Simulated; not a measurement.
Computed with an electronic-structure code on PBE0-D4/def2-TZVP structures; ΔE is electronic, products minus reactants. CCSD(T)/CBS adds triple-zeta CCSD(T) − MP2 to the extrapolated MP2 energy (def2 sets, frozen cores). One conformer a species, not always the lowest.

Consider the redistribution: `C[Si](F)(F)F` + `O[SiH](O)[Si](F)(F)F` → `F[Si](F)(F)[Si](F)(F)F` + `C[SiH](O)O`.

```csv
species,HF/def2-QZVPP energy (Eh)
`C[Si](F)(F)F`,-627.29661
`O[SiH](O)[Si](F)(F)F`,-1028.25252
`F[Si](F)(F)[Si](F)(F)F`,-1175.28288
`C[SiH](O)O`,-480.25863
```

Q: Work out ΔE.

A: ΔE = (-1175.28288) + (-480.25863) − (-627.29661) − (-1028.25252) = 0.00762 Eh = +4.8 kcal/mol. CCSD(T)/CBS gives +4.2 kcal/mol.

Largest T1 diagnostic among the species: 0.013.

In def2-TZVPP, CCSD(T) changes the Hartree–Fock value by −0.9 kcal/mol (the triples alone add −0.2 kcal/mol) and MP2 changes it by −1.2 kcal/mol.

Wall times of runs on species here: PBE0-D4/def2-TZVP vibrational analysis (3 runs), 55 s to 1.9 min each. They ran on 2 threads of AMD EPYC 7R13 (where recorded), plus one NVIDIA H100 GPU for one of the runs. Some shared hosts and GPUs; development build.
